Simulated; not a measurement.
Results of a calculation; reference values are marked as such.
Pm+, configuration [Xe] 4f5 6s1. Level of theory: scalar-relativistic Kohn-Sham, PW91, spin-unpolarised, spherical densities, point nucleus (a radial shooting solver on a logarithmic mesh with Libxc functionals).

Local quantities along the radius. ELF = 1/(1 + alpha^2) is the electron localisation function; alpha = (tau - tau_W)/tau_unif compares the Pauli kinetic energy density with that of the uniform gas; s = |grad rho|/(2 (3 pi^2)^(1/3) rho^(4/3)) is the reduced gradient; r v_xc is r times the local exchange-correlation potential (hartree bohr). tau is taken from the large components.

r (bohr)	ELF	alpha	s	r v_xc
0.001777	0.999	0.02568	0.6468	-0.1487
0.002069	0.999	0.02676	0.6158	-0.1620
0.002409	0.999	0.02820	0.5908	-0.1773
0.002804	0.999	0.03009	0.5712	-0.1946
0.003265	0.999	0.03256	0.5567	-0.2141
0.003801	0.999	0.03578	0.5470	-0.2356
0.004425	0.998	0.04004	0.5419	-0.2593
0.005192	0.998	0.04605	0.5414	-0.2864
0.006045	0.997	0.05383	0.5457	-0.3139
0.007037	0.996	0.06457	0.5548	-0.3429
0.008192	0.994	0.07973	0.5689	-0.3728
0.009537	0.990	0.1017	0.5882	-0.4028
0.0111	0.982	0.1344	0.6128	-0.4320
0.01293	0.967	0.1845	0.6421	-0.4594
0.01505	0.935	0.2631	0.6743	-0.4839
0.01766	0.865	0.3958	0.7061	-0.5056
0.02056	0.739	0.5937	0.7239	-0.5220
0.02393	0.566	0.8754	0.7123	-0.5351
0.02786	0.410	1.200	0.6513	-0.5469
0.03243	0.331	1.423	0.5370	-0.5624
0.03776	0.342	1.388	0.4041	-0.5940
0.04396	0.437	1.135	0.3092	-0.6548
0.05117	0.579	0.8521	0.2804	-0.7344
0.06005	0.700	0.6543	0.3099	-0.8132
0.06991	0.746	0.5839	0.3709	-0.8685
0.08138	0.714	0.6333	0.4422	-0.8988
0.09474	0.591	0.8316	0.4949	-0.9052
0.1103	0.421	1.173	0.4802	-0.8979
0.1284	0.335	1.408	0.3690	-0.9033
0.1495	0.400	1.225	0.2454	-0.9766
0.174	0.573	0.8639	0.2200	-1.096
0.2042	0.718	0.6270	0.2962	-1.195
0.2377	0.748	0.5806	0.4237	-1.216
0.2768	0.639	0.7521	0.5714	-1.163
0.3222	0.362	1.329	0.6404	-1.064
0.3751	0.210	1.938	0.4420	-0.9764
0.4367	0.343	1.384	0.1907	-1.099
0.5084	0.623	0.7775	0.1947	-1.251
0.5918	0.735	0.6011	0.3220	-1.341
0.6945	0.689	0.6722	0.4822	-1.317
0.8085	0.525	0.9518	0.6155	-1.224
0.9412	0.342	1.389	0.6541	-1.119
1.096	0.300	1.527	0.5638	-1.066
1.276	0.424	1.165	0.4962	-1.088
1.485	0.590	0.8331	0.5591	-1.105
1.729	0.645	0.7420	0.7252	-1.068
2.013	0.559	0.8873	0.9664	-0.9772
2.362	0.334	1.412	1.271	-0.8458
2.75	0.143	2.450	1.500	-0.7245
3.201	0.081	3.368	1.514	-0.6393
3.726	0.112	2.812	1.460	-0.6077
4.338	0.267	1.657	1.693	-0.5851
5.05	0.518	0.9649	2.323	-0.4866
5.879	0.681	0.6845	3.392	-0.3947
6.844	0.710	0.6392	5.212	-0.4481
8.032	0.579	0.8522	9.603	-0.4741
9.35	0.263	1.673	19.41	-0.1072
10.89	0.046	4.556	42.50	-0.01165

On this mesh the ELF has minima near r = 0.032, 0.13, 0.38, 1.1, 3.2 bohr, which separate the shells, and maxima near 0.070 (0.75), 0.24 (0.75), 0.59 (0.73), 1.7 (0.64), 6.8 (0.71).

Self-consistent cycle (total energy in hartree, residual of the potential): 1: -10020.20707, 4e+00; 2: -10021.31630, 2e+00; 3: -10021.55528, 6e-01; 4: -10021.55550, 2e-01; 5: -10021.56318, 7e-02; 6: -10021.56534, 4e-02; 7: -10021.56564, 6e-03; 8: -10021.56563, 5e-03; 9: -10021.56564, 5e-05; 10: -10021.56564, 2e-05; 11: -10021.56564, 1e-06; 12: -10021.56564, 7e-06; 13: -10021.56564, 1e-07; 14: -10021.56564, 2e-09.

Time and hardware: the calculation behind this took 0.21 s of wall time on one thread (processor not recorded).
